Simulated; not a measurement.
Reaction (formal exchange of groups at the Se–B bond): `FB([SiH3])[SeH]` + `C[O][GeH2][CH3]` → `C[O][GeH]([CH3])[SeH]` + `FB[SiH3]`

Isolated molecules relaxed with PBE0-D4/def2-TZVP; ΔE leaves out vibrations. CCSD(T)/CBS adds triple-zeta CCSD(T) − MP2 to the extrapolated MP2 energy (def2 sets, frozen cores). Functionals use def2-TZVPP. For Ge, Se outer-core shells are correlated without core-valence functions, which leaves a few kJ/mol of doubt a bond. Scalar relativity is left out up to krypton. One conformer a species, not always the lowest.

Question: Is it downhill or uphill in electronic energy at CCSD(T)/CBS, and by how much? (An estimate is asked.)

Answer: The calculation gave: Uphill: ΔE = +11.8 kJ/mol.

Question: What do these levels give: ωB97M-V, PBE, MP2/def2-TZVPP, CCSD(T)/def2-TZVPP, MP2/CBS(def2), CCSD/CBS(def2)? (An estimate is asked.)

Answer: the program gave: ωB97M-V 10.0, PBE 19.3, MP2/def2-TZVPP 10.1, CCSD(T)/def2-TZVPP 11.5, MP2/CBS(def2) 10.4, CCSD/CBS(def2) 10.4 kJ/mol.

Largest T1 diagnostic among the species: 0.014.

From PBE to PBE0 (25 % exact exchange), in def2-TZVPP and without D4, ΔE moves by −3.5 kJ/mol. The D4 term adds −4.1 kJ/mol with B3LYP and −2.7 kJ/mol with PBE0; it sums over pairs of atoms, weighted by their polarisabilities, and B3LYP, whose exchange is more repulsive, gets the larger term. In def2-TZVPP, CCSD(T) changes the Hartree–Fock value by +9.1 kJ/mol (the triples alone add +1.4 kJ/mol) and MP2 changes it by +7.7 kJ/mol.

B3LYP here is the variant with VWN-RPA as its local correlation; programs differ in this.

Wall-clock times of runs on species here (7 to 13 atoms): PBE0-D4/def2-TZVPP single point (4 runs), 1.2 to 15 s each on 2 to 4 threads, plus one NVIDIA H100 GPU for one of the runs; PBE0-D4/def2-TZVP vibrational analysis (2 runs), 35 to 90 s each on 2 to 4 threads. They ran on various AMD EPYC, Arm Neoverse and Intel Xeon processors (where recorded). Some hosts and some GPUs were shared, and the program was a development build.
